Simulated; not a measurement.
A set of 12 reactions (atomization), with CCSD(T)/CBS values in kJ/mol:

| reaction | ΔE |
| --- | --- |
| `[CH3][Zn][CH2]Cl` → 2 C• + Cl• + 5 H• + Zn (atom) | 2863.9 |
| `c1cc[c]([GeH2][c]2ccccc2)cc1` → 12 C• + Ge• + 12 H• | 11684.1 |
| `[AlH2][BH][GeH3]` → Al• + B• + Ge• + 6 H• | 2349.2 |
| `[CH3][In]([Cl])[SeH]` → C• + Cl• + 4 H• + In• + Se• | 2447.0 |
| `[SeH][Sn]([SeH])([SeH])[SeH]` → 4 H• + 4 Se• + Sn• | 2320.3 |
| `[SiH3][SiH]1BO1` → B• + 5 H• + O• + 2 Si• | 2989.2 |
| `O/C([SiH3])=C/[SiH3]` → 2 C• + 8 H• + O• + 2 Si• | 4551.3 |
| `C#CCC#N` → 4 C• + 3 H• + N• | 3733.4 |
| `[F][In]([F])[SeH]` → 2 F• + H• + In• + Se• | 1426.5 |
| `[CH3][Al]([NH2])[SiH2]F` → Al• + C• + F• + 7 H• + N• + Si• | 4164.8 |
| `C1O[AsH][SiH2]1` → As• + C• + 5 H• + O• + Si• | 2902.9 |
| `BCCI` → B• + 2 C• + 6 H• + I• | 3510.5 |

Program: an electronic-structure code. Geometries: PBE0-D4/def2-TZVP. ΔE: electronic, gas phase. CBS: MP2 limit from def2 TZ/QZ plus the TZ coupled-cluster correction, frozen cores. This one scheme is used for every species, atoms too. Functionals use def2-TZVPP. B3LYP here is the variant with VWN-RPA as its local correlation; programs differ in this. Open shells (•) are unrestricted, without spin–orbit coupling. Spin–orbit coupling would lower the free atoms: a little for Al, B, C, Cl, F, O, Si; clearly for Ge, Se; strongly for I, In, Sn. def2 core potentials past Kr. For As, Ge, I, In, Se, Sn outer-core shells are correlated without core-valence functions, so the limit isn't a true one: a few kJ/mol of doubt a bond, and 10 to 20 or more in all where bonds break to atoms. Scalar relativity is left out up to krypton. One conformer a species, not always the lowest.

(1) Give the mean, mean absolute and largest difference (level minus CCSD(T)/CBS, kJ/mol) for: r2SCAN-D4, PBE0-D4, B3LYP-D4, ωB97X-V, ωB97M-V, PBE, r2SCAN, CCSD/def2-TZVPP, CCSD(T)/def2-TZVPP, HF/def2-QZVPP, SCS-MP2/def2-QZVPP, HF/CBS(def2), MP2/CBS(def2), CCSD/CBS(def2). (An estimate is asked.)

The largest T1 diagnostic in the set is 0.018, for Al• (customary mark 0.045).

CCSD(T)/CBS is a level of theory with its own doubt, and the functionals carry their triple-zeta basis error, so these figures describe this set and don't rank the functionals.

## Answers

(1) Computed: 
```
             level     mean  mean absolute  largest
         r2SCAN-D4     12.6           24.3    122.2
           PBE0-D4      5.5           48.2    225.8
          B3LYP-D4    -11.9           24.9    -71.7
           ωB97X-V      8.4           18.2    -37.4
           ωB97M-V     -4.7           22.8    -91.3
               PBE     44.7           65.4    356.5
            r2SCAN      6.3           22.1     99.6
   CCSD/def2-TZVPP   -165.3          165.3   -482.3
CCSD(T)/def2-TZVPP   -101.3          101.3   -256.1
     HF/def2-QZVPP  -1027.5         1027.5  -2992.3
SCS-MP2/def2-QZVPP      2.5           21.2    -60.2
      HF/CBS(def2)  -1026.7         1026.7  -2991.2
     MP2/CBS(def2)     62.8           68.0    329.3
    CCSD/CBS(def2)    -63.9           63.9   -226.1
```

Wall-clock times of runs on species here (5 to 25 atoms): PBE0-D4/def2-TZVPP single point (12 runs), 2.2 to 9.5 s each on 2 to 11 threads, plus one NVIDIA H100 GPU for 2 of the runs; r2SCAN-D4/def2-TZVPP single point (12 runs), 2.6 to 9 s each on 2 to 11 threads, plus one NVIDIA H100 GPU for 2 of the runs; B97M-V/def2-TZVPP single point (8 runs), 4.7 to 13 s each on 2 to 11 threads, plus one NVIDIA H100 GPU for 2 of the runs; CCSD(T)/def2-QZVPP single point, 15 s on one NVIDIA H100 GPU, with 2 threads; PBE0-D4/def2-TZVP relaxation (12 runs), 18 to 76 s each on 2 to 11 threads, plus one NVIDIA H100 GPU for 2 of the runs; PBE0-D4/def2-TZVP vibrational analysis (7 runs), 65 s to 2.9 min each on 2 to 4 threads, plus one NVIDIA H100 GPU for one of the runs. They ran on various AMD EPYC, Arm Neoverse and Intel Xeon processors (where recorded). Some hosts and some GPUs were shared, so the times are rough. The program was a development build.
